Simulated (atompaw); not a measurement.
## Which change was made? (Po, PAW (atompaw))

polonium (Po), PAW, made with atompaw 4.2.0.5 (PBE, scalar-relativistic). Core [Xe] 4f14, reference 5d10 6s2 6p4. Waves: 6s (bound): rc 2.70 bohr; 6s channel at -0.85 Ry: rc 2.70 bohr; 6p (bound): rc 2.70 bohr; 6p channel at 0.15 Ry: rc 2.70 bohr; 5d (bound): rc 2.70 bohr; 5d channel at 1.75 Ry: rc 1.90 bohr. Local part: bessel scheme, radius 2.35 bohr. Core correction: smooth core density matched at 2.55 bohr. Augmentation charge: gaussian compensation charge, radius 2.15 bohr; PAW radius 2.70 bohr; waves and projectors: custom polynom vanderbiltortho.

Cutoffs, loose and tight: the cutoffs (Ry, on a coarse ladder) from which the occupation-weighted sum of valence levels, in a spherical-Bessel basis at the reference potential, stays within 10 and 1 mRy of its value at 400 Ry. They see the waves, projectors and local potential, not the compensation charge or the core.

The base gives: outcome: generated; cutoff, loose: 18 Ry; cutoff, tight: 30 Ry; bound ghosts: none.

(1) After one change the result is: outcome: generated; cutoff, loose: 12 Ry; cutoff, tight: 21 Ry; bound ghosts: none. Which change was it?
A. all radii scaled by about 1.10 (s 2.98, p 2.98, d 2.98 bohr); local potential bessel scheme, radius 2.60 bohr; augmentation gaussian compensation charge, radius 2.38 bohr; PAW radius 2.98 bohr; waves and projectors: custom polynom vanderbiltortho; core correction smooth core density matched at 2.82 bohr
B. all radii scaled by about 0.74 (s 2.00, p 2.00, d 2.00 bohr); local potential bessel scheme, radius 1.74 bohr; augmentation gaussian compensation charge, radius 1.58 bohr; PAW radius 2.00 bohr; waves and projectors: custom polynom vanderbiltortho; core correction smooth core density matched at 1.88 bohr
C. all radii scaled by about 1.21 (s 3.28, p 3.28, d 3.28 bohr); local potential bessel scheme, radius 2.86 bohr; augmentation gaussian compensation charge, radius 2.62 bohr; PAW radius 3.28 bohr; waves and projectors: custom polynom vanderbiltortho; core correction smooth core density matched at 3.10 bohr

Answers

(1) A. The others give: all radii scaled by about 0.74 (s 2.00, p 2.00, d 2.00 bohr); local potential bessel scheme, radius 1.74 bohr; augmentation gaussian compensation charge, radius 1.58 bohr; PAW radius 2.00 bohr; waves and projectors: custom polynom vanderbiltortho; core correction smooth core density matched at 1.88 bohr → outcome: generated; cutoff, loose: 40 Ry; cutoff, tight: 70 Ry; bound ghosts: p | all radii scaled by about 1.21 (s 3.28, p 3.28, d 3.28 bohr); local potential bessel scheme, radius 2.86 bohr; augmentation gaussian compensation charge, radius 2.62 bohr; PAW radius 3.28 bohr; waves and projectors: custom polynom vanderbiltortho; core correction smooth core density matched at 3.10 bohr → outcome: generated; cutoff, loose: 8 Ry; cutoff, tight: 15 Ry; bound ghosts: none.

Run times: 4 timed runs behind this needed 6.5 to 6.9 s of wall time each, on one thread (processor not recorded).
